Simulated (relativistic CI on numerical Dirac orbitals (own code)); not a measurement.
## One change at a time: Pa XLIII

Base calculation: Dirac-Coulomb-Breit CI, KLI orbitals optimised for each configuration, QED by a radiative potential, unscaled Slater integrals.

Configuration list (outside the closed core [Ar] 3d10): 4s2 4p6 4d10 4f3, 4s2 4p6 4d9 4f4, 4s2 4p6 4d10 4f2 5s, 4s2 4p5 4d10 4f4, 4s2 4p6 4d10 4f2 5p, 4s2 4p6 4d10 4f 5s2, 4s 4p6 4d10 4f4, 4s2 4p6 4d10 4f 5s 5p, 4s2 4p6 4d10 4f2 5d, 4s2 4p6 4d9 4f3 5s, 4s2 4p6 4d9 4f2 5s2, 4s2 4p6 4d10 4f2 6s, 4s 4p6 4d10 4f2 5s2. Levels of other configurations are missing.

The lowest level and the first level of each name with at least 55 % of one term (blank where a level has no safe partner in the second run):

```tsv
Level	Base (cm⁻¹)	Shift (cm⁻¹)
4s2 4p6 4d10 4f3 4I°_9/2	0	0
4s2 4p6 4d10 4f3 4I°_11/2	94220	-366
4s2 4p6 4d10 4f3 4F°_5/2	148208	-360
4s2 4p6 4d10 4f3 4G°_7/2	175787	-385
4s2 4p6 4d10 4f3 4D°_1/2	196808	-363
4s2 4p6 4d10 4f3 2D°_5/2	281130	-730
4s2 4p6 4d10 4f3 4D°_7/2	289328	-548
4s2 4p6 4d10 4f3 2P°_1/2	297650	-725
4s2 4p6 4d10 4f3 2I°_13/2	303774	-726
4s2 4p6 4d10 4f3 2L°_17/2	310558	-733
4s2 4p6 4d10 4f3 2F°_7/2	377479	-767
4s2 4p6 4d9 4f4 6G_3/2	2372217	+740
```

At this charge energies of transitions that change n are usually good to better than 1 %, and those within a shell (Δn = 0) to a few per cent.

Problem. One thing was changed in a second run, which moved the levels as shown. Which?
A. configuration mixing switched off
B. Breit term removed
C. QED terms removed

Solution. C. QED terms removed. QED shifts follow the density of s (and p1/2) electrons at the nucleus, so configurations move by their count of such electrons; where none moves, the smaller shifts of p3/2 electrons and of j = l + 1/2 against j = l − 1/2 set the pattern.

LS names give the leading component of a level, which can be under half, so a name can repeat, a term be missing and a line seem to break the LS rules.

Timing: of two timed runs behind this, the shorter took 1.3 s of wall time and the longer 1.4 s, on one thread (processor not recorded).
